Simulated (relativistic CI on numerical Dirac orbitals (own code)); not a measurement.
**Am³⁺: computed level list**

Computed by Dirac-Coulomb-Breit CI, orbitals from a KLI potential per configuration, model QED (radiative potential, 1s self-energy scaled to tabulated hydrogen-like ionisation energies), valence Slater integrals scaled by 0.85, P86 correlation energy added to each configuration (own radial code, finite nucleus).

Configuration list (outside the closed core [Rn]): 5f6, 5f5 6d, 5f5 7s, 5f5 8s, 5f5 7d, 5f5 9s, 5f4 7s2, 5f3 6d 7s2, 5f3 7s2 8s, 5f3 7s2 7d, 5f3 7s2 9s. Double excitations out of closed p, d and f shells are left out; levels of such configurations are missing from the list, as are those of other unlisted configurations, and high levels can miss mixing partners.

The lowest level is 5f6 7F_0, with 51 % of that term; Hund's rules for 5f6 give 7F with J = 0, in agreement.

```csv
No.,Configuration,Term,J,E (eV),%,Next component (%),Landé g,jj configuration (%)
1,5f6,7F,0,0.0000,51,36 5D,,5f5/2^6 (58)
2,5f6,7F,1,0.2979,69,28 5D,1.497,5f5/2^5 5f7/2 (65)
3,5f6,7F,2,0.6040,81,16 5D,1.486,5f5/2^4 5f7/2^2 (58)
4,5f6,7F,3,0.8808,87,7 5D,1.478,5f5/2^4 5f7/2^2 (42)
5,5f6,7F,4,1.1256,87,5 5G,1.471,5f5/2^3 5f7/2^3 (41)
6,5f6,7F,5,1.3341,82,11 5G,1.461,5f5/2^3 5f7/2^3 (38)
7,5f6,7F,6,1.4820,71,23 5G,1.437,5f5/2^3 5f7/2^3 (33)
8,5f6,7F,0,1.5513,42,34 3P,,5f5/2^6 (35)
9,5f6,5D,1,2.1244,51,26 7F,1.457,5f5/2^3 5f7/2^3 (29)
10,5f6,5L,6,2.4065,44,24 3K,0.883,5f5/2^5 5f7/2 (60)
11,5f6,5D,2,2.6788,72,11 7F,1.431,5f5/2^4 5f7/2^2 (47)
12,5f6,5G,2,2.8302,51,30 3F,0.593,5f5/2^4 5f7/2^2 (43)
13,5f6,5L,7,2.8990,67,16 3K,0.967,5f5/2^4 5f7/2^2 (76)
14,5f6,5G,3,2.9351,35,33 5H,0.813,5f5/2^5 5f7/2 (35)
15,5f6,5H,5,2.9674,29,22 5G,1.081,5f5/2^4 5f7/2^2 (54)
16,5f6,5L,6,3.0327,26,18 5H,1.099,5f5/2^4 5f7/2^2 (45)
17,5f6,5H,4,3.0334,35,32 5G,0.983,5f5/2^4 5f7/2^2 (38)
18,5f6,5D,3,3.1795,64,20 5F,1.375,5f5/2^3 5f7/2^3 (48)
19,5f6,5L,8,3.2089,75,8 3K,1.048,5f5/2^3 5f7/2^3 (47)
20,5f6,5L,10,3.3739,59,27 3M,1.141,5f5/2^4 5f7/2^2 (61)
21,5f6,5L,9,3.4052,77,13 3M,1.116,5f5/2^3 5f7/2^3 (52)
22,5f6,5F,4,3.4880,28,26 5G,1.196,5f5/2^3 5f7/2^3 (38)
23,5f6,5D,0,3.5063,50,29 3P,,5f5/2^3 5f7/2^3 (42)
24,5f6,5H,7,3.5816,44,26 5I,1.175,5f5/2^3 5f7/2^3 (67)
25,5f6,5G,2,3.6038,26,19 5F,1.047,5f5/2^4 5f7/2^2 (33)
26,5f6,5G,3,3.6046,54,13 3G,0.981,5f5/2^3 5f7/2^3 (48)
27,5f6,5K,5,3.6662,29,24 5G,1.020,5f5/2^3 5f7/2^3 (43)
28,5f6,5H,3,3.7246,36,17 5F,1.001,5f5/2^3 5f7/2^3 (42)
29,5f6,5I,4,3.7409,42,15 5G,0.932,5f5/2^4 5f7/2^2 (48)
30,5f6,5I,6,3.7650,25,18 5H,1.134,5f5/2^4 5f7/2^2 (46)
31,5f6,5H,4,3.8020,41,21 5G,0.991,5f5/2^4 5f7/2^2 (56)
32,5f6,5I,5,3.8043,35,17 5G,1.086,5f5/2^4 5f7/2^2 (48)
33,5f6,5F,1,3.8844,70,18 3D,0.275,5f5/2^3 5f7/2^3 (48)
34,5f6,5K,5,3.8856,25,20 5H,1.037,5f5/2^4 5f7/2^2 (59)
35,5f6,5D,4,4.0050,41,20 3F,1.238,5f5/2^3 5f7/2^3 (48)
36,5f6,5I,8,4.0813,53,23 3K,1.162,5f5/2^3 5f7/2^3 (46)
37,5f6,5H,6,4.1017,35,15 3H,1.093,5f5/2^3 5f7/2^3 (46)
38,5f6,5G,2,4.1564,45,22 5F,0.790,5f5/2^4 5f7/2^2 (52)
39,5f6,3O,10,4.1735,52,21 5L,0.997,5f5/2^3 5f7/2^3 (60)
40,5f6,5K,7,4.2244,34,20 5I,1.112,5f5/2^3 5f7/2^3 (43)
41,5f6,5H,5,4.2255,37,23 5I,1.036,5f5/2^3 5f7/2^3 (66)
42,5f6,5K,6,4.2451,45,20 5I,0.981,5f5/2^4 5f7/2^2 (48)
43,5f6,5K,8,4.2510,32,24 3M,1.070,5f5/2^4 5f7/2^2 (55)
44,5f6,5G,3,4.3161,35,20 5D,1.039,5f5/2^4 5f7/2^2 (52)
45,5f6,5G,6,4.3452,23,19 3I,1.053,5f5/2^3 5f7/2^3 (49)
46,5f6,5P,2,4.3718,26,22 5G,1.147,5f5/2^4 5f7/2^2 (58)
47,5f6,3P,1,4.4649,60,30 5D,1.409,5f5/2^3 5f7/2^3 (62)
48,5f6,5H,4,4.5548,28,21 5F,1.087,5f5/2^4 5f7/2^2 (40)
49,5f6,5D,3,4.5623,23,20 5P,1.233,5f5/2^4 5f7/2^2 (44)
50,5f6,3I,5,4.5731,29,20 5F,1.072,5f5/2^4 5f7/2^2 (39)
51,5f6,5I,7,4.6118,35,34 5K,1.112,5f5/2^3 5f7/2^3 (74)
52,5f6,3M,8,4.6235,43,18 5K,1.016,5f5/2^3 5f7/2^3 (67)
53,5f6,3N,9,4.6251,52,19 3M,0.981,5f5/2^4 5f7/2^2 (46)
54,5f6,5G,6,4.6528,31,27 5H,1.176,5f5/2^4 5f7/2^2 (59)
55,5f6,3O,11,4.6734,75,25 3N,1.028,5f5/2^3 5f7/2^3 (97)
56,5f6,5D,1,4.7572,37,37 5P,1.623,5f5/2^3 5f7/2^3 (76)
57,5f6,5G,5,4.7739,32,17 3I,1.095,5f5/2^3 5f7/2^3 (74)
58,5f6,3O,12,4.8186,71,29 1Q,1.058,5f5/2^3 5f7/2^3 (92)
59,5f6,3K,7,4.8304,33,27 3I,1.098,5f5/2^2 5f7/2^4 (45)
60,5f6,5K,9,4.8406,63,17 3M,1.151,5f5/2^3 5f7/2^3 (80)
61,5f6,3G,3,4.8701,32,23 5H,0.892,5f5/2^3 5f7/2^3 (33)
62,5f6,5D,4,4.9206,40,17 3F,1.252,5f5/2^3 5f7/2^3 (49)
63,5f6,5G,2,5.0196,38,17 5F,0.811,5f5/2^2 5f7/2^4 (51)
64,5f6,3H,4,5.0255,61,17 5G,0.949,5f5/2^3 5f7/2^3 (57)
65,5f6,5D,4,5.0498,28,20 3G,1.191,5f5/2^4 5f7/2^2 (42)
66,5f6,1H,5,5.1172,18,16 3H,1.048,5f5/2^3 5f7/2^3 (37)
67,5f6,5D,0,5.1597,81,10 3P,,5f5/2^2 5f7/2^4 (54)
68,5f6,3K,6,5.1607,46,13 1I,0.964,5f5/2^3 5f7/2^3 (56)
69,5f6,1G,4,5.1640,21,20 3H,0.989,5f5/2^2 5f7/2^4 (46)
70,5f6,3K,7,5.1829,33,20 3L,1.067,5f5/2^3 5f7/2^3 (52)
```

Energies count from the lowest computed level. Filled j subshells are mostly left out of the jj labels.

The mean weight of the leading LS term, summed over parents, in these 70 levels is 46 %, and that of the leading jj configuration (from the same eigenvectors) 52 %.

Correlation outside the listed configurations is missing or only estimated: errors of thousands of cm⁻¹ between configurations and terms are usual at this charge. Rates and lifetimes follow the computed energies and can be off by large factors. The fine structure of a lone outer electron comes out too small, for d and f at times inverted, and misplaced configurations move strength between like terms.

LS names give the leading component of a level, which can be under half, so a name can repeat, a term be missing and a line seem to break the LS rules.

Cost: the run behind this took 9 s (wall time) on one thread of Arm Neoverse V1. The host was shared with other jobs, which can slow a run.
